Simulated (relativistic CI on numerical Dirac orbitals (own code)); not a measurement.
## Level scheme of Rg XCV

These numbers are calculated, not measured: Dirac-Coulomb-Breit CI, KLI orbitals optimised for each configuration, model QED, unscaled Slater integrals (own radial code, finite nucleus).

CI space (outside the closed core [Ne]): 3s²3p⁵, 3s²3p⁴3d, 3s3p⁶, 3s3p⁵3d, 3s3p⁴3d², 3p⁶3d, 3s²3p⁴4s, 3s²3p³3d4p, 3s²3p⁴4p, 3s3p⁴3d4s, 3s²3p⁴4d, 3p⁶4s, 3s²3p⁴4f, 3s²3p³3d4s, 3s²3p²3d²4s, 3s3p³3d²4s, 3s²3p²3d4s², 3s²3p²3d4s4p, 3s²3p²3d4s4d. Double excitations out of closed p, d and f shells are left out; levels of such configurations are missing from the list, as are those of other unlisted configurations, and high levels can miss mixing partners.

The lowest level is 3s²3p⁵ ²P°3/2, with 100 % of that term; Hund's rules for 3s²3p⁵ give ²P° with J = 3/2, in agreement.

```csv
No.,Configuration,Term,J,E (Ry),%,Landé g,jj configuration (%)
1,3s²3p⁵,²P°,3/2,0.000,100,1.300,3p3/2^3 (100)
2,3p⁴(1D)3d,²D,3/2,29.238,34,1.156,3p3/2^2 3d3/2 (100)
3,3p⁴(3P)3d,⁴D,5/2,30.084,31,1.116,3p3/2^2 3d3/2 (100)
4,3p⁴(3P)3d,²F,7/2,30.149,38,1.073,3p3/2^2 3d3/2 (100)
5,3p⁴(3P)3d,⁴P,1/2,30.213,53,1.796,3p3/2^2 3d3/2 (100)
6,3p⁴(1S)3d,²D,3/2,32.946,66,0.802,3p3/2^2 3d3/2 (100)
7,3p⁴(1D)3d,²F,7/2,66.864,50,1.224,3p3/2^2 3d5/2 (100)
8,3p⁴(3P)3d,⁴F,9/2,67.018,67,1.228,3p3/2^2 3d5/2 (100)
9,3p⁴(3P)3d,²P,1/2,68.368,65,1.040,3p3/2^2 3d5/2 (100)
10,3p⁴(1S)3d,²D,5/2,70.807,56,1.185,3p3/2^2 3d5/2 (100)
11,3p⁴(3P)3d,²P,3/2,71.724,46,1.187,3p3/2^2 3d5/2 (100)
12,3p⁴(3P)3d,²D,5/2,72.264,66,1.186,3p3/2^2 3d5/2 (100)
13,3s²3p⁵,²P°,1/2,205.682,100,0.614,3p1/2 3p3/2^4 (100)
14,3s3p⁶,²S,1/2,231.771,52,1.426,3s (52)
15,3p⁴(3P)3d,⁴D,1/2,233.726,61,0.646,3p1/2 3p3/2^3 3d3/2 (80)
16,3p⁴(3P)3d,⁴F,3/2,234.574,37,0.863,3p1/2 3p3/2^3 3d3/2 (100)
17,3p⁴(1D)3d,²G,7/2,235.230,60,0.973,3p1/2 3p3/2^3 3d3/2 (100)
18,3p⁴(3P)3d,⁴F,5/2,235.262,51,0.951,3p1/2 3p3/2^3 3d3/2 (100)
19,3p⁴(3P)3d,²D,5/2,239.702,40,1.094,3p1/2 3p3/2^3 3d3/2 (100)
20,3p⁴(1D)3d,²D,3/2,240.262,34,1.174,3p1/2 3p3/2^3 3d3/2 (99)
21,3p⁴(1D)3d,²P,1/2,242.079,31,1.701,3p1/2 3p3/2^3 3d3/2 (72)
22,3s3p⁵3d,⁴P°,1/2,261.855,86,2.276,3s 3p3/2^3 3d3/2 (100)
23,3s3p⁵3d,⁴P°,3/2,263.228,44,1.343,3s 3p3/2^3 3d3/2 (100)
24,3s3p⁵3d,²F°,7/2,263.866,50,1.168,3s 3p3/2^3 3d3/2 (100)
25,3s3p⁵3d,⁴D°,5/2,263.870,39,1.177,3s 3p3/2^3 3d3/2 (100)
26,3s3p⁵3d,²P°,1/2,268.029,70,0.452,3s 3p3/2^3 3d3/2 (100)
27,3s3p⁵3d,²F°,5/2,268.083,63,0.951,3s 3p3/2^3 3d3/2 (100)
28,3s3p⁵3d,²D°,3/2,268.621,58,0.878,3s 3p3/2^3 3d3/2 (100)
29,3p⁴(3P)3d,⁴D,7/2,271.526,47,1.283,3p1/2 3p3/2^3 3d5/2 (100)
30,3p⁴(3P)3d,²P,3/2,272.694,50,1.286,3p1/2 3p3/2^3 3d5/2 (100)
```

Energies count from the lowest computed level; ° marks odd parity. Percentages are summed over parent terms; the parents shown are those of the largest component, closed shells are left out there. Filled j subshells are mostly left out of the jj labels.

The mean weight of the leading LS term, summed over parents, in these 30 levels is 55 %, and that of the leading jj configuration (from the same eigenvectors) 97 %, so jj coupling describes them better and the LS labels are nominal.

At this charge energies of transitions that change n are usually good to better than 1 %, and those within a shell (Δn = 0) to a few per cent.

LS names give the leading component of a level, which can be under half, so a name can repeat, a term be missing and a line seem to break the LS rules.

The run behind this needed 1.2 s on one thread of Arm Neoverse V2. The host was shared with other jobs.
